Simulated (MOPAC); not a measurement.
Size of the dipole moment of organics with oxygen, in D, species as SMILES. Terms: no spin-orbit coupling. Semi-empirical rows: dipoles at the shared geometry.

Measured values: NIST CCCBDB, as tabulated in the package chemicals; dipoles are vibrational averages and may belong to another conformer or a mix. 

The rows were drawn at random among computed neutral closed-shell members with both values; the withheld row is one of them. Species whose geometry shows other bonds than their SMILES are left out. No case is left out for the size of its miss. Left out are saddle points of the reference geometry, anions that the best level run finds unbound, excited spin states, species near biochemistry, 298 K rows of species without real B3LYP wavenumbers, cases with under five habitual levels, runs that failed or that the program found above a lower state of the same kind, table entries that another table contradicts, and a share of species set aside by lot. Sets whose x spans too little, or whose line has r² under 0.6, are not shown, and dipoles under 0.25 D at any level are left out.

| case | PM6 (MOPAC) (x) | measured (y) |
|---|---|---|
| CCCO | 2.03 | 1.55 |
| CC(OC)=O | 2.00 | 1.72 |
| CCOC=O | 2.26 | 1.98 |
| C(CCC)=O | 3.18 | 2.72 |
| CC(C)CO | 1.97 | 1.64 |

Fit y = a + b·x by least squares, and use it to estimate the measured value for O=CCC, where PM6 (MOPAC) gives 3.08 D.

Means: x 2.2880, y 1.9220. Sums about the means: Sxx 1.0471, Sxy 0.95402. Slope b = Sxy/Sxx = 0.9111, intercept a = mean y - b·mean x = -0.163; the rows scatter about the line by 0.077 (root mean square), r² = 0.97. A constant shift, the mean of y - x, would give 2.71 D. Prediction for O=CCC: 2.64 D. The measured value is 2.52 D, so the fit misses by +0.12 D, against +0.56 D without it. The fit is meant for species like these alone.
